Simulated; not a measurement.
Species: B. Configuration: 1s1 2s2 2p1 3s1 (not the ground configuration).

All-electron calculation, scalar-relativistic Kohn-Sham, XLYP, spin-polarised, spherical densities, point nucleus; open shells are filled with parallel spins first. Program: a radial shooting solver on a logarithmic mesh with Libxc functionals.

Energy parts (eV):
total: -473.763
kinetic: 473.017
electron-nucleus: -1075.432
Hartree: 206.138
exchange-correlation: -77.486

Orbitals (lengths in bohr, moments of r in powers of bohr):
\begin{tabular}{lrrr}
orbital & occ. & eigenvalue (eV) & <r^4> \\ \hline
1s up & 1 & -237.4760 & 0.04089 \\
1s down & 0 & -211.3530 & 0.04969 \\
2s up & 1 & -19.2581 & 15.26 \\
2s down & 1 & -16.7951 & 19.24 \\
2p up & 1 & -13.3301 & 16.60 \\
2p down & 0 & -10.9329 & 23.47 \\
3s up & 1 & -2.0219 & 2411 \\
3p up & 0 & -1.0729 & 5421 \\
\end{tabular}

The highest occupied level is 3s up at -2.022 eV. The configuration is held as typed, so some empty levels lie below it. Spin moment in Bohr magnetons: 3. Summed over all electrons, <r^2> = 47.39 bohr^2, which gives a Langevin (diamagnetic) susceptibility term of -37.5 x 10^-6 cm^3/mol.

The calculation behind this took 0.18 s on one thread (processor not recorded).
